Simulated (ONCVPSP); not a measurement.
uranium ONCV: all-electron and pseudo phase curves

| Property | Result |
| --- | --- |
| Element | U |
| Generator | ONCVPSP 4.0.1 |
| Type | optimised norm-conserving Vanderbilt (ONCV) |
| Functional | PBE |
| Relativity | scalar-relativistic |
| Frozen core | [Xe] 4f14 5d10 |
| Valence charge | 14 |
| Reference configuration | 5f3 6s2 6p6 6d1 7s1.75 7p0.25 |
| Partial waves | 6s+7s: rc 2.50 bohr, ncon 4, nbas 7, qcut 6.3 1/bohr, 3 projectors, debl 1 Ha; 6p+7p: rc 2.80 bohr, ncon 4, nbas 7, qcut 5.1 1/bohr, 2 projectors; 6d: rc 3.85 bohr, ncon 4, nbas 9, qcut 4.6 1/bohr, 3 projectors, debl 0.6 Ha; 5f: rc 1.55 bohr, ncon 3, nbas 7, qcut 12.5 1/bohr, local |
| Local potential | the f channel |
| Core correction | polynomial model core, fcfact 0.6 |

The phase is arctan(r·R′/R) of the radial function R(r), unwrapped; energies in Ha, scanned from -3 to 5 Ha. A pole is an energy at which the radial function vanishes at the test radius. The pseudo phase is shifted by a multiple of π to meet the all-electron one at the reference energy, and phase errors are pseudo minus all-electron; the curves can meet again beyond the range given. Levels narrower than the energy grid can be missing from the lists of poles. Where the grid stepped over a known ghost or core level, its pole and its step of π were put in at the level’s energy.

```json
{"channel": "s", "radius (bohr)": "2.53", "reference energy (Ha)": "-0.16", "poles, all-electron": "-1.64, 2.63", "poles, pseudo": "-1.64, 2.63", "unbroken range about the reference energy with phases within 0.05 rad": "the whole range", "phase error 1 Ha above the reference energy (rad)": "+0.000"}
{"channel": "p", "radius (bohr)": "2.84", "reference energy (Ha)": "-0.05", "poles, all-electron": "-0.69, 2.63", "poles, pseudo": "-2.26, -0.69, 2.60", "unbroken range about the reference energy with phases within 0.05 rad": "-2.2 to 3.8", "phase error 1 Ha above the reference energy (rad)": "-0.001"}
{"channel": "d", "radius (bohr)": "3.90", "reference energy (Ha)": "-0.10", "poles, all-electron": "0.07, 1.65, 4.16", "poles, pseudo": "0.07, 1.65, 4.18", "unbroken range about the reference energy with phases within 0.05 rad": "below 2.1", "phase error 1 Ha above the reference energy (rad)": "+0.000"}
{"channel": "f", "radius (bohr)": "1.57", "reference energy (Ha)": "-0.14", "poles, all-electron": "1.11", "poles, pseudo": "1.14", "unbroken range about the reference energy with phases within 0.05 rad": "below 3.1", "phase error 1 Ha above the reference energy (rad)": "+0.004"}
```

Note: ghosts flagged at negative energy: s at -243.0 eV, p at -61.5 eV; GHOST(+) flagged for d at 58.2 eV. A true bound ghost makes a file unfit for plane-wave use.

Phases in the f channel:

```
E (Ha)  all-electron  pseudo
 -2.98         1.181   1.183
 -2.76         1.154   1.157
 -2.54         1.121   1.125
 -2.32         1.080   1.085
 -2.10         1.029   1.034
 -1.88         0.961   0.967
 -1.66         0.869   0.875
 -1.44         0.736   0.743
 -1.22         0.537   0.546
 -1.00         0.239   0.248
 -0.78        -0.164  -0.158
 -0.56        -0.579  -0.576
 -0.34        -0.898  -0.898
 -0.12        -1.113  -1.113
  0.10        -1.258  -1.257
  0.32        -1.360  -1.358
  0.54        -1.436  -1.433
  0.76        -1.495  -1.492
  0.98        -1.544  -1.540
  1.20        -1.587  -1.581
  1.42        -1.625  -1.617
  1.64        -1.660  -1.651
  1.86        -1.695  -1.683
  2.08        -1.729  -1.714
  2.30        -1.766  -1.746
  2.52        -1.805  -1.780
  2.74        -1.849  -1.817
  2.96        -1.899  -1.858
  3.18        -1.961  -1.906
  3.40        -2.038  -1.962
  3.62        -2.138  -2.033
  3.84        -2.274  -2.122
  4.06        -2.464  -2.241
  4.28        -2.729  -2.403
  4.50        -3.067  -2.625
  4.72        -3.422  -2.916
  4.94        -3.721  -3.249
```

The phases are scanned on a grid, which can step over a narrow ghost, so a range of agreement may be shorter than given.

Cost: the ONCVPSP run behind this took 7.7 s on one thread (processor not recorded).
